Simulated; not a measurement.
Program: an electronic-structure code. Geometries: PBE0-D4/def2-TZVP. ΔE: electronic, gas phase. CCSD(T)/CBS is the MP2 limit (def2-TZVPP, def2-QZVPP) plus CCSD(T) − MP2 in def2-TZVPP, frozen cores. This one scheme is used for every species. Functionals use def2-TZVPP. B3LYP here is the variant with VWN-RPA as its local correlation; programs differ in this. For Ge outer-core shells are correlated without core-valence functions, which leaves a few kJ/mol of doubt a bond. Scalar relativity is left out up to krypton. Each species was taken in one conformer, which may not be the lowest.

`CC[N]([GeH3])[SiH2]Cl` + `F[Si](S)(Cl)Cl` → `F[Si](Cl)(Cl)S[SiH2]Cl` + `CC[NH][GeH3]`  (ligand exchange at the Si–N bond)

`CC[N]([GeH3])[SiH2]Cl`:

Cartesian coordinates in Å:
```
C 0.870 -0.607 -1.641
C 0.517 0.647 -0.860
N -0.193 0.390 0.395
Ge -1.967 -0.118 0.262
Si 0.682 0.318 1.851
Cl 1.722 -1.455 2.129
H 1.405 -0.347 -2.558
H -0.026 -1.164 -1.925
H 1.503 -1.269 -1.047
H 1.434 1.203 -0.631
H -0.092 1.313 -1.484
H -2.570 -0.033 1.669
H -2.116 -1.547 -0.291
H -2.631 0.874 -0.710
H -0.260 0.421 2.987
H 1.721 1.374 1.855
```

`F[Si](S)(Cl)Cl`:

Z-matrix (Å, degrees):
```
Si
S 1 2.099
Cl 1 2.021 2 107.3
F 1 1.581 2 111.6 3 -118.5
Cl 1 2.027 2 112.9 3 122.3
H 2 1.346 1 92.8 3 -175.8
```

`F[Si](Cl)(Cl)S[SiH2]Cl`:

Cartesian coordinates in Å:
```
F -1.250 -1.883 0.496
Si -0.396 -0.819 1.297
Cl -0.989 -0.872 3.228
Cl 1.537 -1.398 1.134
S -0.743 1.122 0.572
Si 0.173 0.934 -1.356
Cl 2.123 1.541 -1.322
H 0.123 -0.471 -1.808
H -0.579 1.846 -2.241
```

`CC[NH][GeH3]`:

Z-matrix (Å, degrees):
```
C
C 1 1.516
H 1 1.094 2 110.8
H 1 1.093 2 111.0 3 -119.6
H 1 1.092 2 110.5 3 119.6
N 2 1.453 1 111.2 3 -62.0
H 2 1.096 1 109.2 3 179.0
H 2 1.102 1 109.2 3 63.4
Ge 6 1.839 2 118.3 1 -170.1
H 6 1.012 2 111.2 1 56.9
H 9 1.537 6 107.0 2 63.5
H 9 1.549 6 113.3 2 -56.0
H 9 1.536 6 107.2 2 -176.9
```

Is it downhill or uphill in electronic energy at CCSD(T)/CBS, and by how much? (Estimate.)

Computed: Uphill: ΔE = +3.3 kcal/mol.

What do these levels give: r2SCAN-D4, PBE0-D4, B3LYP-D4, ωB97X-V, PBE, PBE0, HF/def2-TZVPP, CCSD/def2-TZVPP, HF/def2-QZVPP, MP2/def2-QZVPP, SCS-MP2/def2-QZVPP, CCSD/CBS(def2)? (Best estimate.)

The program gave: r2SCAN-D4 1.7, PBE0-D4 1.2, B3LYP-D4 3.0, ωB97X-V 3.0, PBE 0.3, PBE0 0.8, HF/def2-TZVPP 3.6, CCSD/def2-TZVPP 4.5, HF/def2-QZVPP 3.8, MP2/def2-QZVPP 3.3, SCS-MP2/def2-QZVPP 3.7, CCSD/CBS(def2) 3.4 kcal/mol.

Largest T1 diagnostic among the species: 0.011.

Wall-clock times of runs on species here (6 to 16 atoms): PBE0-D4/def2-TZVPP single point (4 runs), 1.9 to 9 s each on 2 to 3 threads, plus one NVIDIA H100 GPU for 2 of the runs; r2SCAN-D4/def2-TZVPP single point (4 runs), 2.1 to 9.5 s each on 2 to 3 threads, plus one NVIDIA H100 GPU for 2 of the runs; wB97X-V/def2-TZVPP single point (4 runs), 2.2 to 15 s each on 2 to 3 threads, plus one NVIDIA H100 GPU for 2 of the runs; PBE0-D4/def2-TZVP vibrational analysis (2 runs), 75 s to 1.8 min each on one NVIDIA H100 GPU, with 2 to 3 threads. The processor was AMD EPYC 7R13 (where recorded). Some hosts and some GPUs were shared, and the program was a development build.
